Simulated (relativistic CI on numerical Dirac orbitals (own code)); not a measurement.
Computed by Dirac-Coulomb-Breit CI, separate exchange-only KLI orbitals for each configuration, model QED (radiative potential, 1s self-energy scaled to tabulated hydrogen-like ionisation energies), unscaled Slater integrals (own radial code, finite nucleus).

CI space (outside the closed core [Ar] 3d10): 4s2.4p6.4d10.4f13, 4s2.4p6.4d10.4f12.5s, 4s2.4p6.4d9.4f14, 4s2.4p6.4d10.4f11.5s2, 4s2.4p6.4d10.4f12.5p, 4s2.4p6.4d10.4f11.5s.5p, 4s2.4p6.4d10.4f11.5p2, 4s2.4p6.4d10.4f12.5d, 4s2.4p5.4d10.4f14, 4s2.4p6.4d10.4f11.5s.5d, 4s2.4p6.4d9.4f12.5s2, 4s2.4p6.4d9.4f13.5s, 4s2.4p6.4d10.4f11.5p.5d, 4s2.4p6.4d10.4f12.5f, 4s2.4p6.4d9.4f12.5s.5p, 4s.4p6.4d10.4f14, 4s2.4p6.4d10.4f12.6s, 4s2.4p6.4d9.4f13.5p, 4s2.4p6.4d10.4f11.5d2, 4s2.4p6.4d8.4f14.5s, 4s2.4p6.4d10.4f12.6p, 4s2.4p6.4d10.4f12.5g, 4s2.4p6.4d9.4f12.5p2, 4s2.4p6.4d8.4f14.5p, 4s2.4p6.4d10.4f12.6d, 4s2.4p6.4d8.4f13.5s2, 4s2.4p5.4d10.4f12.5s2, 4s2.4p6.4d9.4f13.5d, 4s2.4p6.4d10.4f12.7s, 4s2.4p6.4d8.4f14.5d, 4s2.4p5.4d10.4f13.5s, 4s2.4p5.4d9.4f14.5s, 4s2.4p6.4d9.4f13.6s. Levels of other configurations are missing.

At this charge energies of transitions that change n are usually good to better than 1 %, and those within a shell (Δn = 0) to a few per cent.

Outline of the computed level scheme of Pa XXXIII. Lowest level of each configuration: 4s2.4p6.4d10.4f13 2F°_7/2 at 0.000 eV; 4s2.4p6.4d10.4f12.5s 4H_13/2 at 157.566 eV; 4s2.4p6.4d10.4f12.5p 4G°_11/2 at 224.966 eV.

Some strong electric-dipole decays among the lowest 45 levels: 4s2.4p6.4d10.4f12.5p 2H°_11/2 → 4s2.4p6.4d10.4f12.5s 2I_13/2 (3.0e+10 s⁻¹); 4s2.4p6.4d10.4f12.5p 4G°_11/2 → 4s2.4p6.4d10.4f12.5s 4H_13/2 (2.9e+10 s⁻¹); 4s2.4p6.4d10.4f12.5p 2F°_7/2 → 4s2.4p6.4d10.4f12.5s 4F_9/2 (2.9e+10 s⁻¹); 4s2.4p6.4d10.4f12.5p 2K°_13/2 → 4s2.4p6.4d10.4f12.5s 2I_11/2 (2.6e+10 s⁻¹); 4s2.4p6.4d10.4f12.5p 4G°_9/2 → 4s2.4p6.4d10.4f12.5s 4H_11/2 (2.5e+10 s⁻¹); 4s2.4p6.4d10.4f12.5p 2I°_13/2 → 4s2.4p6.4d10.4f12.5s 2H_11/2 (2.4e+10 s⁻¹); 4s2.4p6.4d10.4f12.5p 2G°_9/2 → 4s2.4p6.4d10.4f12.5s 2G_7/2 (2.3e+10 s⁻¹); 4s2.4p6.4d10.4f12.5p 4I°_11/2 → 4s2.4p6.4d10.4f12.5s 4H_9/2 (2.2e+10 s⁻¹).

LS names give the leading component of a level, which can be under half, so a name can repeat, a term be missing and a line seem to break the LS rules.

Cost: the run behind this needed 21 s of wall time on one thread (processor not recorded).
